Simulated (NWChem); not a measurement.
System: BNH$_{5}$F; SMILES of its parts BF.N

The following NWChem deck was run.

```
start job
memory heap 200 mb stack 900 mb global 1100 mb
geometry units angstroms noautoz
  B     -0.661513     0.290233     0.000026
  H     -1.303238     0.208950     1.028442
  H     -1.302441     0.208593    -1.028855
  F      0.333415     1.266501     0.000239
  N      0.234939    -1.151819     0.000668
  H      0.835722    -1.194527    -0.824179
  H     -0.370485    -1.973372     0.002656
  H      0.837775    -1.192082     0.824152
end
basis spherical
  * library def2-tzvp
end
dft
  xc pbe0
  iterations 150
  vectors input atomic output neutral.movecs
end
task dft energy
charge 1
dft
  odft
  mult 2
  vectors input atomic output cation.movecs
end
task dft energy
```

Output (shortened):

```
             Northwest Computational Chemistry Package (NWChem) 7.3.0
             --------------------------------------------------------

 CS  symmetry detected

                             Geometry "geometry" -> ""
                             -------------------------

 Output coordinates in angstroms (scale by  1.889725989 to convert to a.u.)

  No.       Tag          Charge          X              Y              Z
 ---- ---------------- ---------- -------------- -------------- --------------
    1 B                    5.0000    -0.66372631     0.25551866     0.00000000
    2 H                    1.0000    -1.30477491     0.17189812     1.02864859
    3 H                    1.0000    -1.30477491     0.17189812    -1.02864859
    4 F                    9.0000     0.32790875     1.23513128     0.00000000
    5 N                    7.0000     0.23757651    -1.18350664     0.00000000
    6 H                    1.0000     0.83952197    -1.22296530    -0.82416526
    7 H                    1.0000    -0.36507687    -2.00709400     0.00000000
    8 H                    1.0000     0.83952197    -1.22296530     0.82416526

 Effective nuclear repulsion energy (a.u.)      75.4654286100

      Symmetry information
      --------------------

 Group name             Cs
 Group number              2
 Group order               2
 No. of unique centers     6

                                 NWChem DFT Module
                                 -----------------

 Summary of "ao basis" -> "ao basis" (spherical)
 ------------------------------------------------------------------------------
       Tag                 Description            Shells   Functions and Types
 ---------------- ------------------------------  ------  ---------------------
 B                         def2-tzvp                11       31   5s3p2d1f
 H                         def2-tzvp                 4        6   3s1p
 F                         def2-tzvp                11       31   5s3p2d1f
 N                         def2-tzvp                11       31   5s3p2d1f

      Symmetry analysis of basis
      --------------------------

        a'         80
        a"         43

            General Information
            -------------------
          SCF calculation type: DFT
          Wavefunction type:  closed shell.
          No. of atoms     :     8
          No. of electrons :    26
           Alpha electrons :    13
            Beta electrons :    13
          Charge           :     0
          Spin multiplicity:     1
          Use of symmetry is: on ; symmetry adaption is: on
          Maximum number of iterations: 150
          AO basis - number of functions:   123
                     number of shells:    53
          Convergence on energy requested:  1.00D-06
          Convergence on density requested:  1.00D-05
          Convergence on gradient requested:  5.00D-04

              XC Information
              --------------
                         PBE0 Method XC Functional
                     Hartree-Fock (Exact) Exchange  0.250
          PerdewBurkeErnzerhof Exchange Functional  0.750
            Perdew 1991 LDA Correlation Functional  1.000 local
           PerdewBurkeErnz. Correlation Functional  1.000 non-local

             Grid Information
             ----------------
          Grid used for XC integration:  medium
          Radial quadrature: Mura-Knowles
          Angular quadrature: Lebedev.
          Tag              B.-S. Rad. Rad. Pts. Rad. Cut. Ang. Pts.
          ---              ---------- --------- --------- ---------
          B                   0.85       49           9.0       434
          H                   0.35       45          10.0       434
          F                   0.50       49          10.0       434
          N                   0.65       49           8.0       434
          Grid pruning is: on
          Number of quadrature shells:   282
          Spatial weights used:  Erf1

      Superposition of Atomic Density Guess
      -------------------------------------

 Sum of atomic energies:        -180.76338904

      Non-variational initial energy
      ------------------------------

 Total energy =    -181.958340
 1-e energy   =    -396.884219
 2-e energy   =     139.460451
 HOMO         =      -0.361380
 LUMO         =       0.052143

      Symmetry analysis of molecular orbitals - initial
      -------------------------------------------------

  Numbering of irreducible representations:

     1 a'          2 a"

  Orbital symmetries:

     1 a'          2 a'          3 a'          4 a'          5 a'
     6 a'          7 a'          8 a"          9 a'         10 a"
    11 a'         12 a'         13 a"         14 a'         15 a'
    16 a'         17 a"         18 a'         19 a'         20 a"
    21 a"         22 a'         23 a'

   convergence    iter        energy       DeltaE   RMS-Dens  Diis-err
 ---------------- ----- ----------------- --------- --------- ---------
 d= 0,ls=0.0,diis     1   -182.3301965082 -2.58D+02  6.45D-03  5.97D-01
 d= 0,ls=0.0,diis     2   -182.3290315116  1.16D-03  3.44D-03  8.45D-01
 d= 0,ls=0.0,diis     3   -182.3908498103 -6.18D-02  4.54D-04  2.83D-02
 d= 0,ls=0.0,diis     4   -182.3927439697 -1.89D-03  9.55D-05  4.06D-04
 d= 0,ls=0.0,diis     5   -182.3927738914 -2.99D-05  3.60D-05  9.56D-05
  Resetting Diis
 d= 0,ls=0.0,diis     6   -182.3927833189 -9.43D-06  6.06D-06  3.87D-06
 d= 0,ls=0.0,diis     7   -182.3927836725 -3.54D-07  2.47D-06  1.03D-07

         Total DFT energy =     -182.392783672491
      One electron energy =     -399.975980881621
           Coulomb energy =      165.266621333579
    Exchange-Corr. energy =      -23.148852734446
 Nuclear repulsion energy =       75.465428609998

 Numeric. integr. density =       25.999999714350

                  Occupations of the irreducible representations
                  ----------------------------------------------

                     irrep           alpha         beta
                     --------     --------     --------
                     a'               10.0         10.0
                     a"                3.0          3.0

                       DFT Final Molecular Orbital Analysis
                       ------------------------------------

 Vector   11  Occ=2.000000D+00  E=-4.042499D-01  Symmetry=a'
              MO Center= -2.3D-01,  8.2D-01, -3.2D-13, r^2= 1.7D+00
   Bfn.  Coefficient  Atom+Function         Bfn.  Coefficient  Atom+Function
  ----- ------------  ---------------      ----- ------------  ---------------
    50      0.379012  4 F  py                53      0.307939  4 F  py
    56      0.194542  4 F  py                 6     -0.185821  1 B  px
     9     -0.107382  1 B  px                33      0.106671  2 H  s
    39      0.106671  3 H  s                  4      0.101033  1 B  s
    49     -0.097698  4 F  px                52     -0.083724  4 F  px

 Vector   12  Occ=2.000000D+00  E=-3.298863D-01  Symmetry=a'
              MO Center= -3.8D-01,  2.4D-01, -9.6D-15, r^2= 2.4D+00
   Bfn.  Coefficient  Atom+Function         Bfn.  Coefficient  Atom+Function
  ----- ------------  ---------------      ----- ------------  ---------------
    49      0.251058  4 F  px                52      0.203951  4 F  px
    81     -0.179879  5 N  py                50     -0.178940  4 F  py
    84     -0.162604  5 N  py                 6     -0.157857  1 B  px
     4      0.153957  1 B  s                 55      0.147885  4 F  px
    53     -0.146574  4 F  py                79     -0.142745  5 N  s

 Vector   13  Occ=2.000000D+00  E=-2.760814D-01  Symmetry=a"
              MO Center= -7.9D-01,  3.7D-01,  1.6D-14, r^2= 2.1D+00
   Bfn.  Coefficient  Atom+Function         Bfn.  Coefficient  Atom+Function
  ----- ------------  ---------------      ----- ------------  ---------------
    51     -0.257166  4 F  pz                 8      0.250950  1 B  pz
    34      0.217817  2 H  s                 40     -0.217817  3 H  s
    54     -0.207573  4 F  pz                33      0.198647  2 H  s
    39     -0.198647  3 H  s                 11      0.181243  1 B  pz
    57     -0.168202  4 F  pz                32      0.135133  2 H  s

 Vector   14  Occ=0.000000D+00  E= 8.047795D-04  Symmetry=a'
              MO Center=  4.3D-01, -1.6D+00, -6.8D-16, r^2= 4.6D+00
   Bfn.  Coefficient  Atom+Function         Bfn.  Coefficient  Atom+Function
  ----- ------------  ---------------      ----- ------------  ---------------
    79      2.234989  5 N  s                114     -0.874263  7 H  s
   108     -0.807882  6 H  s                120     -0.807882  8 H  s
     5     -0.406661  1 B  s                 10      0.268381  1 B  py
    77      0.239108  5 N  s                 13      0.188235  1 B  py
     9     -0.160406  1 B  px                20      0.106053  1 B  d -2

 Vector   15  Occ=0.000000D+00  E= 6.578871D-02  Symmetry=a'
              MO Center= -3.6D-01, -1.6D+00, -6.6D-16, r^2= 5.4D+00
   Bfn.  Coefficient  Atom+Function         Bfn.  Coefficient  Atom+Function
  ----- ------------  ---------------      ----- ------------  ---------------
   114      1.517922  7 H  s                108     -0.935100  6 H  s
   120     -0.935100  8 H  s                 86      0.808732  5 N  px
     5      0.780781  1 B  s                 12     -0.548530  1 B  px
    87      0.479979  5 N  py                13     -0.432602  1 B  py
    34     -0.411862  2 H  s                 40     -0.411862  3 H  s

 Vector   16  Occ=0.000000D+00  E= 7.123646D-02  Symmetry=a"
              MO Center=  9.6D-01, -1.0D+00, -5.9D-16, r^2= 4.8D+00
   Bfn.  Coefficient  Atom+Function         Bfn.  Coefficient  Atom+Function
  ----- ------------  ---------------      ----- ------------  ---------------
   108      1.517998  6 H  s                120     -1.517998  8 H  s
    88      0.935129  5 N  pz                14     -0.574546  1 B  pz
    34      0.271031  2 H  s                 40     -0.271031  3 H  s
    82      0.242512  5 N  pz                85      0.128279  5 N  pz
   107      0.065652  6 H  s                119     -0.065652  8 H  s

     Multipole analysis of the density
     ---------------------------------

     L   x y z        total         alpha         beta         nuclear
     -   - - -        -----         -----         ----         -------
     0   0 0 0      0.000000    -13.000000    -13.000000     26.000000

     1   1 0 0      0.785891      0.392946      0.392946      0.000000
     1   0 1 0     -2.046221     -1.023111     -1.023111     -0.000000
     1   0 0 1     -0.000000     -0.000000     -0.000000      0.000000

     2   2 0 0    -15.294686    -22.847988    -22.847988     30.401289
     2   1 1 0     -1.176241      1.090884      1.090884     -3.358009
     2   1 0 1      0.000000      0.000000      0.000000      0.000000
     2   0 2 0    -12.061854    -61.275329    -61.275329    110.488804
     2   0 1 1      0.000000      0.000000      0.000000      0.000000
     2   0 0 2    -14.458914    -13.433704    -13.433704     12.408494

                                 NWChem DFT Module
                                 -----------------

      Symmetry analysis of basis
      --------------------------

        a'         80
        a"         43

            General Information
            -------------------
          SCF calculation type: DFT
          Wavefunction type:  spin polarized.
          No. of atoms     :     8
          No. of electrons :    25
           Alpha electrons :    13
            Beta electrons :    12
          Charge           :     1
          Spin multiplicity:     2
          Use of symmetry is: on ; symmetry adaption is: on
          Maximum number of iterations: 150
          AO basis - number of functions:   123
                     number of shells:    53
          Convergence on energy requested:  1.00D-06
          Convergence on density requested:  1.00D-05
          Convergence on gradient requested:  5.00D-04

              XC Information
              --------------
                         PBE0 Method XC Functional
                     Hartree-Fock (Exact) Exchange  0.250
          PerdewBurkeErnzerhof Exchange Functional  0.750
            Perdew 1991 LDA Correlation Functional  1.000 local
           PerdewBurkeErnz. Correlation Functional  1.000 non-local

             Grid Information
             ----------------
          Grid used for XC integration:  medium
          Radial quadrature: Mura-Knowles
          Angular quadrature: Lebedev.
          Tag              B.-S. Rad. Rad. Pts. Rad. Cut. Ang. Pts.
          ---              ---------- --------- --------- ---------
          B                   0.85       49           9.0       434
          H                   0.35       45          10.0       434
          F                   0.50       49          10.0       434
          N                   0.65       49           8.0       434
          Grid pruning is: on
          Number of quadrature shells:   282
          Spatial weights used:  Erf1

      Superposition of Atomic Density Guess
      -------------------------------------

 Sum of atomic energies:        -180.76338904

 Renormalizing density from      26.00 to     25

      Non-variational initial energy
      ------------------------------

 Total energy =    -177.214986
 1-e energy   =    -381.619441
 2-e energy   =     128.939026
 HOMO         =      -0.660790
 LUMO         =      -0.196651

   Symmetry analysis of molecular orbitals - initial alpha
   -------------------------------------------------------

  Numbering of irreducible representations:

     1 a'          2 a"

  Orbital symmetries:

     1 a'          2 a'          3 a'          4 a'          5 a'
     6 a'          7 a'          8 a"          9 a'         10 a"
    11 a'         12 a'         13 a"         14 a'         15 a'
    16 a'         17 a"         18 a'         19 a'         20 a"
    21 a"         22 a'         23 a'

   Symmetry analysis of molecular orbitals - initial beta
   ------------------------------------------------------

  Numbering of irreducible representations:

     1 a'          2 a"

  Orbital symmetries:

     1 a'          2 a'          3 a'          4 a'          5 a'
     6 a'          7 a'          8 a"          9 a'         10 a"
    11 a'         12 a'         13 a"         14 a'         15 a'
    16 a'         17 a"         18 a'         19 a'         20 a"
    21 a"         22 a'         23 a'

[...]
```

Level: PBE0/def2-TZVP, vertical spin-unrestricted ions. Coordinates come from a B3LYP/6-31G* (spherical d) optimisation.
